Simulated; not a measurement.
Lv, configuration [Rn] 5f14 6d10 7s2 7p4 (a chosen configuration; the ground configuration is not known).

All-electron calculation, scalar-relativistic Kohn-Sham, BLYP, spin-polarised, spherical densities, point nucleus; open shells are filled with parallel spins first (spin-orbit coupling, left out, can overturn this in heavy ions). Program: a radial shooting solver on a logarithmic mesh with Libxc functionals.

Energy parts (hartree):
| part | energy |
|---|---|
| total | -51909.0506 |
| kinetic | 73402.1220 |
| electron-nucleus | -142696.7779 |
| Hartree | 18122.4984 |
| exchange-correlation | -736.8931 |

Orbitals (lengths in bohr, moments of r in powers of bohr):
\begin{tabular}{lrrrrr}
orbital & occ. & eigenvalue (hartree) & <1/r> & <r> & <r^2> \\ \hline
1s up & 1 & -7888.650 & 215.9 & 0.008997 & 0.0001203 \\
1s down & 1 & -7888.650 & 215.9 & 0.008997 & 0.0001203 \\
2s up & 1 & -1638.032 & 50.55 & 0.03798 & 0.001745 \\
2s down & 1 & -1638.032 & 50.55 & 0.03798 & 0.001745 \\
2p up & 3 & -1179.811 & 32.96 & 0.03967 & 0.001944 \\
2p down & 3 & -1179.810 & 32.96 & 0.03967 & 0.001944 \\
3s up & 1 & -442.6544 & 17.60 & 0.10000 & 0.01152 \\
3s down & 1 & -442.6540 & 17.60 & 0.10000 & 0.01152 \\
3p up & 3 & -321.4343 & 12.92 & 0.1118 & 0.01457 \\
3p down & 3 & -321.4339 & 12.92 & 0.1118 & 0.01457 \\
3d up & 5 & -256.5904 & 11.53 & 0.1037 & 0.01255 \\
3d down & 5 & -256.5900 & 11.53 & 0.1037 & 0.01255 \\
4s up & 1 & -129.0396 & 7.604 & 0.2135 & 0.05151 \\
4s down & 1 & -129.0390 & 7.604 & 0.2135 & 0.05151 \\
4p up & 3 & -90.05214 & 5.901 & 0.2447 & 0.06803 \\
4p down & 3 & -90.05160 & 5.901 & 0.2447 & 0.06803 \\
4d up & 5 & -65.43109 & 5.254 & 0.2531 & 0.07356 \\
4d down & 5 & -65.43052 & 5.254 & 0.2531 & 0.07356 \\
4f up & 7 & -43.27357 & 4.880 & 0.2393 & 0.06587 \\
4f down & 7 & -43.27303 & 4.880 & 0.2393 & 0.06587 \\
5s up & 1 & -34.98286 & 3.600 & 0.4187 & 0.1961 \\
5s down & 1 & -34.98184 & 3.600 & 0.4187 & 0.1961 \\
5p up & 3 & -21.92787 & 2.843 & 0.4929 & 0.2725 \\
5p down & 3 & -21.92695 & 2.843 & 0.4929 & 0.2725 \\
5d up & 5 & -12.82949 & 2.435 & 0.5532 & 0.3461 \\
5d down & 5 & -12.82835 & 2.435 & 0.5532 & 0.3461 \\
6s up & 1 & -7.13677 & 1.671 & 0.8348 & 0.7753 \\
6s down & 1 & -7.13418 & 1.671 & 0.8349 & 0.7754 \\
5f up & 7 & -4.59944 & 2.019 & 0.6404 & 0.4736 \\
5f down & 7 & -4.59788 & 2.019 & 0.6403 & 0.4735 \\
6p up & 3 & -3.45176 & 1.263 & 1.051 & 1.233 \\
6p down & 3 & -3.44940 & 1.263 & 1.050 & 1.231 \\
6d up & 5 & -0.95849 & 0.9190 & 1.411 & 2.269 \\
6d down & 5 & -0.95092 & 0.9232 & 1.404 & 2.242 \\
7s up & 1 & -0.81114 & 0.6650 & 1.945 & 4.239 \\
7s down & 1 & -0.78928 & 0.6709 & 1.931 & 4.183 \\
7p up & 3 & -0.19824 & 0.4138 & 3.037 & 10.57 \\
7p down & 1 & -0.16786 & 0.4078 & 3.105 & 11.15 \\
\end{tabular}

The highest occupied level is 7p down at -4.568 eV. Spin moment in Bohr magnetons: 2. Summed over all electrons, <r^2> = 97.31 bohr^2, which gives a Langevin (diamagnetic) susceptibility term of -77.1 x 10^-6 cm^3/mol. The density falls to 0.001 e/bohr^3 at r = 4.92 bohr.

Timing: the calculation behind this took 0.56 s of wall time on one thread (processor not recorded).
